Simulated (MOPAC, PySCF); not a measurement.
Isomers of CH4B2O. Gas-phase values, no solvent. One relaxed conformer stands for each flexible species; it need not be the lowest. Strings in code marks are SMILES.

Quantity: electronic energy of isomers of CH4B2O relative to `BCB=O`, in kcal/mol. Semi-empirical values (MOPAC) are differences of heats of formation.

Level 1: B3LYP/3-21G // B3LYP-D3(BJ)/def2-TZVP (PySCF)
Level 2: B3LYP/6-311+G** // B3LYP-D3(BJ)/def2-TZVP (PySCF)
Level 3: PBE/6-31G* // B3LYP-D3(BJ)/def2-TZVP (PySCF)
Level 4: PM6 // B3LYP-D3(BJ)/def2-TZVP (MOPAC)

```tsv
species	level 1	level 2	level 3	level 4
`BBC=O`	86.6	___	73.3	77.9
`B1BOC1`	57.3	56.5	50.1	46.4
`C=BBO`	41.0	___	43.4	51.4
`OC1BB1`	103.9	90.2	___	100.8
`B=BOC`	___	94.6	___	113.6
`BOB=C`	10.5	18.3	___	20.3
`CBB=O`	1.02	3.09	2.36	7.54
`B=BCO`	___	125.0	129.8	___
`[H]/B=C/OB`	69.3	70.7	___	68.2
`BB1CO1`	61.5	___	50.2	66.7
```

Question: What belongs in the gaps?

Answer: 
- `BBC=O`, level 2: 76.0
- `C=BBO`, level 2: 38.7
- `OC1BB1`, level 3: 84.5
- `B=BOC`, level 1: 91.8
- `B=BOC`, level 3: 94.7
- `BOB=C`, level 3: 18.6
- `B=BCO`, level 1: 137.3
- `B=BCO`, level 4: 147.4
- `[H]/B=C/OB`, level 3: 69.1
- `BB1CO1`, level 2: 56.7
